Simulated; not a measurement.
Program: an electronic-structure code. Geometries: PBE0-D4/def2-TZVP. ΔE: electronic, gas phase. CCSD(T)/CBS is the MP2 limit (def2-TZVPP, def2-QZVPP) plus CCSD(T) − MP2 in def2-TZVPP, frozen cores. This one scheme is used for every species. Functionals use def2-TZVPP. B3LYP here is the variant with VWN-RPA as its local correlation; programs differ in this. One conformer a species, not always the lowest.

Reaction (formal hydrolysis of a B–C bond): `CNBC=S` + H₂O → `CNBO` + `C=S`

Q: Is it downhill or uphill in electronic energy at CCSD(T)/CBS, and by how much? (Estimate.)

A: Computed: Downhill: ΔE = -93.2 kJ/mol.

Q: What do these levels give: PBE0-D4, B3LYP-D4, B2PLYP, PBE, B3LYP, MP2/def2-TZVPP, SCS-MP2/def2-TZVPP, CCSD/def2-TZVPP, CCSD(T)/def2-TZVPP, MP2/def2-QZVPP, SCS-MP2/def2-QZVPP, HF/CBS(def2)? (An estimate is asked.)

A: the program gave: PBE0-D4 -93.5, B3LYP-D4 -97.5, B2PLYP -103.5, PBE -95.4, B3LYP -106.6, MP2/def2-TZVPP -95.9, SCS-MP2/def2-TZVPP -100.5, CCSD/def2-TZVPP -101.8, CCSD(T)/def2-TZVPP -98.1, MP2/def2-QZVPP -93.0, SCS-MP2/def2-QZVPP -97.8, HF/CBS(def2) -119.5 kJ/mol.

Largest T1 diagnostic among the species: 0.016.

In def2-TZVPP, CCSD(T) changes the Hartree–Fock value by +21.5 kJ/mol (the triples alone add +3.6 kJ/mol) and MP2 changes it by +23.8 kJ/mol. From PBE to PBE0 (25 % exact exchange), in def2-TZVPP and without D4, ΔE moves by −3.2 kJ/mol.

Wall-clock times of runs on species here (3 to 11 atoms): PBE0-D4/def2-TZVPP single point (4 runs), 0.2 to 2.7 s each; MP2/def2-QZVPP single point (2 runs), 7.5 to 25 s each. They ran on 2 to 4 threads of AMD EPYC 9B45 or Arm Neoverse V1 (where recorded). Some hosts were shared, and the program was a development build.
